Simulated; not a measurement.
Cf I, configuration [Rn] 5f10 7s2. Calculated with a radial shooting solver on a logarithmic mesh with Libxc functionals: non-relativistic Kohn-Sham, LB94 model potential, spin-polarised, spherical densities, point nucleus; open shells are filled with parallel spins first (spin-orbit coupling, left out, can overturn this in heavy ions); relativity is left out, which matters for an element this heavy.

Radial electron density D(r) = 4 pi r^2 rho(r):

```
   r/bohr * D(r) (the largest magnitude, 185, reaches the edge; | marks zero)
  0.00136 |   *
 0.001873 |     *
   0.0026 |         *
 0.003609 |               *
 0.004971 |                       *
   0.0069 |                               *
 0.009502 |                                    *
  0.01319 |                                     *
  0.01831 |                                   *
  0.02522 |                                     *
  0.03501 |                                                *
  0.04821 |                                                      *
  0.06692 |                                                *
   0.0929 |                                                 *
   0.1279 |                                                    *
   0.1776 |                                       *
   0.2446 |                                       *
   0.3395 |                                 *
   0.4713 |              *
   0.6491 |             *
    0.901 |         *
    1.241 |    *
    1.723 | *
    2.391 |*
    3.293 *
    4.571 *
    6.295 *
    8.739 *
    12.13 *
```

D(r) has 5 maxima, at r = 0.0116, 0.0474, 0.118, 0.274, 0.644 bohr, and minima at 0.0195, 0.0779, 0.203, 0.536 bohr, inside which lie 1.90, 11.44, 31.17, 62.29 electrons.

Run time: the calculation behind this took 5.5 s of wall time on one thread (processor not recorded).
